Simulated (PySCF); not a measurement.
Isomers of CH9GeNSi, mass 136.972 u with the commonest isotopes. The calculation used PBE0-D3(BJ)/def2-SVP geometry optimisation, gas phase in PySCF. One conformer each, none proved a minimum here; rigid rotors.

Question: Order these by dipole moment, largest first.
A. `[CH3:1][GeH2:2][NH:3][SiH3:4]` with C1–Ge2–N3–Si4 164°
B. `[NH2:1][SiH2:2][CH2:3][GeH3:4]` with H–N1–Si2–C3 62° and -156°, N1–Si2–C3–Ge4 41°
C. `[NH2:1][CH2:2][GeH2:3][SiH3:4]` with H–N1–C2–Ge3 -68° and 173°, N1–C2–Ge3–Si4 -40°
D. `[NH2:1][GeH2:2][CH2:3][SiH3:4]` with H–N1–Ge2–C3 71° and -161°, N1–Ge2–C3–Si4 37°

Answer: C (2.16 D), A (1.86 D), D (1.62 D), B (1.35 D).

Question: Order these by rotational constant B, smallest first.
A. `[NH2:1][CH2:2][GeH2:3][SiH3:4]` with H–N1–C2–Ge3 -68° and 173°, N1–C2–Ge3–Si4 -40°
B. `[NH2:1][GeH2:2][CH2:3][SiH3:4]` with H–N1–Ge2–C3 71° and -161°, N1–Ge2–C3–Si4 37°
C. `[NH2:1][SiH2:2][CH2:3][GeH3:4]` with H–N1–Si2–C3 62° and -156°, N1–Si2–C3–Ge4 41°
D. `[CH3:1][GeH2:2][NH:3][SiH3:4]` with C1–Ge2–N3–Si4 164°

Answer: D (1518 MHz), C (1606 MHz), B (1901 MHz), A (2608 MHz).

Question: Order these by rotational constant C, smallest first.
A. `[NH2:1][CH2:2][GeH2:3][SiH3:4]` with H–N1–C2–Ge3 -68° and 173°, N1–C2–Ge3–Si4 -40°
B. `[NH2:1][SiH2:2][CH2:3][GeH3:4]` with H–N1–Si2–C3 62° and -156°, N1–Si2–C3–Ge4 41°
C. `[NH2:1][GeH2:2][CH2:3][SiH3:4]` with H–N1–Ge2–C3 71° and -161°, N1–Ge2–C3–Si4 37°

Answer: B (1398 MHz), C (1574 MHz), A (1697 MHz).

```tsv
SMILES	point group	Ia (u·Å²)	Ib (u·Å²)	Ic (u·Å²)	κ	μa (D)	μb (D)	μc (D)
N[CH2][GeH2][SiH3]	C1	130.19	193.79	297.80	-0.17	2.13	0.26	0.21
N[SiH2][CH2][GeH3]	C1	72.60	314.61	361.47	-0.93	0.95	0.47	0.83
[CH3][GeH2][NH][SiH3]	C1	46.73	332.98	362.65	-0.97	1.41	1.20	0.17
[NH2][GeH2][CH2][SiH3]	C1	80.90	265.91	321.18	-0.86	1.36	0.04	0.87
```

Run times: 4 timed runs behind this (PBE0-D3(BJ)/def2-SVP geometry optimisation; inputs of 13 atoms) took 51 s to 2.3 min of wall time each, on one thread of various Arm Neoverse processors (where recorded). Some hosts were shared with other jobs, which can slow a run.
